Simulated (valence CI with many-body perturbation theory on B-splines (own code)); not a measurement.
# Energy levels of Cm65+

Computed by valence CI with perturbative core correlation (CI+MBPT): three valence electrons over a frozen Dirac-Fock core [Ar] 3d10, radial functions for each j: 11 s, 11 p, 10 d, 8 f, 5 g, 2 h, with the one-electron correlation potential Σ1 (screened to all orders), the two-electron term Σ2, the three-electron term Σ3, Breit, model QED; selected single and double excitations, second order for the rest, scaled by the run's own slope (own B-spline code, finite nucleus).

No measured spectrum was set against this ion. As an estimate, large intervals hold to a few tenths of a per cent, small ones and those within an open d or f shell to about a per cent.

Levels 46 to 90 of 172, with energies above the lowest level, (4s^2 4p1/2) J=1/2. "Leading %" is the weight of the configuration and term that name the level; weights of strongly mixed levels are sums over their largest components and can fall short. In the jj column 3d3/2^4 stands for four electrons in 3d with j = 3/2. Lifetimes count E1, E2, E3, M1 and M2 decay at the calculated energies, and are blank where another channel may lead or the interval is too uncertain; long ones can be off by a factor of two.

| No. | Configuration | Term | J | E (× 10³ cm⁻¹) | Leading % | g | Lifetime | Leading jj |
| --- | --- | --- | --- | --- | --- | --- | --- | --- |
| 46 | 4s4p4d | ²F° | 7/2 | 10242 | 56 | 1.239 | 555 fs | 4s 4p3/2 4d5/2 (97 %) |
| 47 | 4s4p4d | ²D° | 3/2 | 10255 | 44 | 1.132 | 537 fs | 4s 4p3/2 4d5/2 (95 %) |
| 48 | 4s4p4d | ²F° | 7/2 | 10335 | 65 | 1.219 | 154 fs | 4s 4p3/2 4d5/2 (99 %) |
| 49 | 4s4p4d | ²P° | 1/2 | 10386 | 84 | 0.729 | 610 fs | 4s 4p3/2 4d5/2 (97 %) |
| 50 | 4p²4f | ²F° | 5/2 | 10405 | 40 | 0.850 | 888 fs | 4p1/2^2 4f5/2 (98 %) |
| 51 | 4s4p4d | ²P° | 3/2 | 10431 | 74 | 1.306 | 145 fs | 4s 4p3/2 4d5/2 (99 %) |
| 52 | 4s4p4d | ²D° | 5/2 | 10469 | 60 | 1.108 | 137 fs | 4s 4p3/2 4d5/2 (96 %) |
| 53 | 4p²4f | ²F° | 7/2 | 10629 | 37 | 1.135 | 1.63 ps | 4p1/2^2 4f7/2 (99 %) |
| 54 | 4p²4d | ²F | 5/2 | 10789 | 49 | 0.951 | 285 fs | 4p1/2 4p3/2 4d3/2 (97 %) |
| 55 | 4p²4d | ⁴F | 3/2 | 10816 | 41 | 0.900 | 205 fs | 4p1/2 4p3/2 4d3/2 (99 %) |
| 56 | 4p²4d | ⁴D | 1/2 | 10821 | 81 | 0.169 | 206 fs | 4p1/2 4p3/2 4d3/2 (99 %) |
| 57 | 4p²4d | ²G | 7/2 | 10871 | 54 | 1.017 | 212 fs | 4p1/2 4p3/2 4d3/2 (97 %) |
| 58 | 4p²4d | ²D | 3/2 | 11015 | 41 | 1.157 | 82.1 fs | 4p1/2 4p3/2 4d3/2 (96 %) |
| 59 | 4p²4d | ²D | 5/2 | 11029 | 36 | 1.147 | 86.7 fs | 4p1/2 4p3/2 4d3/2 (94 %) |
| 60 | 4p²4d | ²P | 1/2 | 11036 | 37 | 1.702 | 92.6 fs | 4p1/2 4p3/2 4d3/2 (95 %) |
| 61 | 4p²4d | ⁴D | 7/2 | 11457 | 49 | 1.304 | 222 fs | 4p1/2 4p3/2 4d5/2 (99 %) |
| 62 | 4s4d² | ⁴F | 3/2 | 11477 | 74 | 0.521 | 74.4 fs | 4s 4d3/2^2 (95 %) |
| 63 | 4p²4d | ²G | 9/2 | 11495 | 62 | 1.175 | 346 fs | 4p1/2 4p3/2 4d5/2 (95 %) |
| 64 | 4p²4d | ²P | 3/2 | 11532 | 49 | 1.325 | 212 fs | 4p1/2 4p3/2 4d5/2 (97 %) |
| 65 | 4p²4d | ²F | 5/2 | 11537 | 18 | 1.089 | 135 fs | 4p1/2 4p3/2 4d5/2 (60 %) |
| 66 | 4s4d² | ⁴F | 5/2 | 11563 | 26 | 1.074 | 82.0 fs | 4s 4d3/2^2 (57 %) |
| 67 | 4s4d² | ⁴P | 1/2 | 11630 | 54 | 2.179 | 69.3 fs | 4s 4d3/2^2 (94 %) |
| 68 | 4p²4d | ⁴P | 5/2 | 11655 | 42 | 1.277 | 173 fs | 4p1/2 4p3/2 4d5/2 (96 %) |
| 69 | 4p²4d | ²F | 7/2 | 11656 | 62 | 1.125 | 225 fs | 4p1/2 4p3/2 4d5/2 (92 %) |
| 70 | 4p²4d | ²D | 3/2 | 11700 | 60 | 0.925 | 204 fs | 4p1/2 4p3/2 4d5/2 (95 %) |
| 71 | 4p²4d | ²P | 1/2 | 11703 | 53 | 1.207 | 240 fs | 4p1/2 4p3/2 4d5/2 (95 %) |
| 72 | 4s4d² | ⁴F | 7/2 | 12062 | 53 | 1.149 | 202 fs | 4s 4d3/2 4d5/2 (65 %) |
| 73 | 4s4d² | ⁴F | 5/2 | 12088 | 35 | 1.140 | 183 fs | 4s 4d3/2 4d5/2 (71 %) |
| 74 | 4s4d² | ²G | 9/2 | 12102 | 40 | 1.151 | 208 fs | 4s 4d3/2 4d5/2 (52 %) |
| 75 | 4s4d² | ⁴P | 3/2 | 12132 | 69 | 1.406 | 151 fs | 4s 4d3/2 4d5/2 (87 %) |
| 76 | 4s4d² | ²G | 7/2 | 12176 | 38 | 1.006 | 139 fs | 4s 4d3/2 4d5/2 (71 %) |
| 77 | 4s4p4f | ⁴D | 3/2 | 12193 | 40 | 1.088 | 304 fs | 4s 4p3/2 4f5/2 (69 %) |
| 78 | 4s4p4f | ⁴F | 5/2 | 12199 | 26 | 1.160 | 220 fs | 4s 4p3/2 4f5/2 (56 %) |
| 79 | 4s4p4f | ⁴F | 7/2 | 12210 | 32 | 1.113 | 262 fs | 4s 4p3/2 4f5/2 (66 %) |
| 80 | 4s4p4f | ⁴D | 1/2 | 12220 | 99 | 0.002 | 1.10 ps | 4s 4p3/2 4f5/2 (99 %) |
| 81 | 4s4d² | ²F | 5/2 | 12236 | 47 | 1.016 | 134 fs | 4s 4d3/2 4d5/2 (70 %) |
| 82 | 4s4d² | ²P | 3/2 | 12269 | 31 | 1.060 | 145 fs | 4s 4d3/2 4d5/2 (67 %) |
| 83 | 4s4p4f | ⁴F | 9/2 | 12291 | 39 | 1.219 | 276 fs | 4s 4p3/2 4f7/2 (39 %) |
| 84 | 4s4d² | ²P | 1/2 | 12304 | 64 | 1.247 | 105 fs | 4s 4d3/2 4d5/2 (92 %) |
| 85 | 4s4p4f | ⁴G | 11/2 | 12354 | 100 | 1.264 | 1.87 ps | 4s 4p3/2 4f7/2 (100 %) |
| 86 | 4s4p4f | ²F | 5/2 | 12358 | 57 | 0.949 | 167 fs | 4s 4p3/2 4f5/2 (69 %) |
| 87 | 4p³ | ²P° | 3/2 | 12358 | 50 | 1.309 | 70.5 fs | 4p3/2^3 (99 %) |
| 88 | 4s4p4f | ²F | 7/2 | 12376 | 42 | 1.180 | 905 fs | 4s 4p3/2 4f7/2 (87 %) |
| 89 | 4s4p4f | ²G | 9/2 | 12405 | 49 | 1.204 | 607 fs | 4s 4p3/2 4f7/2 (54 %) |
| 90 | 4s4p4f | ²D | 3/2 | 12419 | 65 | 0.773 | 137 fs | 4s 4p3/2 4f5/2 (90 %) |

Run time: the calculation behind this took 1.9 min of wall time on one thread of Arm Neoverse V1. The host was shared, so the time is rough.
